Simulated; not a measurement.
Results of a calculation; reference values are marked as such.
All-electron atom: the cerium ion Ce3+ in [Kr] 4d10 4f1 5s1 5p6 6p1 (not the ground configuration). Code: a radial shooting solver on a logarithmic mesh with Libxc functionals. Model: scalar-relativistic Kohn-Sham, BLYP, spin-polarised, spherical densities, finite nucleus; open shells are filled with parallel spins first (spin-orbit coupling, left out, can overturn this in heavy ions); Fermi nuclear charge, rms radius 4.8771 fm.

Radial electron density D(r) = 4 pi r^2 rho(r):

```
   r/bohr * D(r) (the largest magnitude, 99.8, reaches the edge; | marks zero)
  0.00183 |   *
  0.00213 |    *
  0.00248 |      *
 0.002887 |       *
 0.003361 |         *
 0.003913 |            *
 0.004519 |               *
 0.005261 |                  *
 0.006124 |                     *
  0.00713 |                         *
   0.0083 |                             *
 0.009662 |                                 *
  0.01125 |                                    *
  0.01299 |                                       *
  0.01512 |                                         *
  0.01761 |                                         *
   0.0205 |                                        *
  0.02386 |                                       *
  0.02778 |                                     *
  0.03234 |                                    *
  0.03735 |                                     *
  0.04348 |                                       *
  0.05062 |                                            *
  0.05892 |                                                 *
   0.0686 |                                                     *
  0.07986 |                                                      *
  0.09297 |                                                   *
   0.1074 |                                              *
    0.125 |                                         *
   0.1455 |                                        *
   0.1694 |                                          *
   0.1972 |                                              *
   0.2296 |                                              *
   0.2673 |                                        *
   0.3087 |                              *
   0.3593 |                    *
   0.4183 |                *
    0.487 |                 *
   0.5669 |                   *
     0.66 |                  *
   0.7684 |              *
   0.8874 |          *
    1.033 |      *
    1.203 |    *
      1.4 |   *
     1.63 |   *
    1.897 | *
    2.209 |*
    2.551 |*
     2.97 *
    3.457 *
    4.025 *
    4.686 *
    5.455 *
     6.35 *
    7.334 *
    8.538 *
```

D(r) has 4 maxima, at r = 0.0172, 0.0761, 0.214, 0.595 bohr, and minima at 0.0329, 0.141, 0.435 bohr, inside which lie 1.95, 11.16, 29.02 electrons.

The calculation behind this took 0.24 s on one thread (processor not recorded).
